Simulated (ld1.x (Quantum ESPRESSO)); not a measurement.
# Pseudopotential generation for lead: RRKJ, PBEsol, scalar-relativistic.

```json
{
 "Element": "lead",
 "Generator": "ld1.x (Quantum ESPRESSO) 7.5",
 "Type": "norm-conserving RRKJ (Kleinman–Bylander form)",
 "Functional": "PBEsol",
 "Relativity": "scalar-relativistic",
 "Frozen core": "[Xe] 4f14",
 "Valence charge": "14",
 "Reference configuration": "5d10 6s2 6p1.5 (charge +0.5)",
 "Partial waves": "6s (bound): rc 1.60 bohr; 6p (bound): rc 2.75 bohr; 5d (bound): rc 2.05 bohr",
 "Local potential": "all-electron potential smoothed inside 2.20 bohr (lloc = -1)",
 "Core correction": "none",
 "rho0": "0.005"
}
```

(1) Is a potential produced?

Results:

(1) No. ld1.x (Quantum ESPRESSO) 7.5 stopped with "compute_chi: n is too large": the Bessel-function wave could not be built (negative determinant in compute_phi), and the routine for χ then failed on it.

Cost: the calculation behind this lasted 0.14 s of wall time on one thread (processor not recorded).
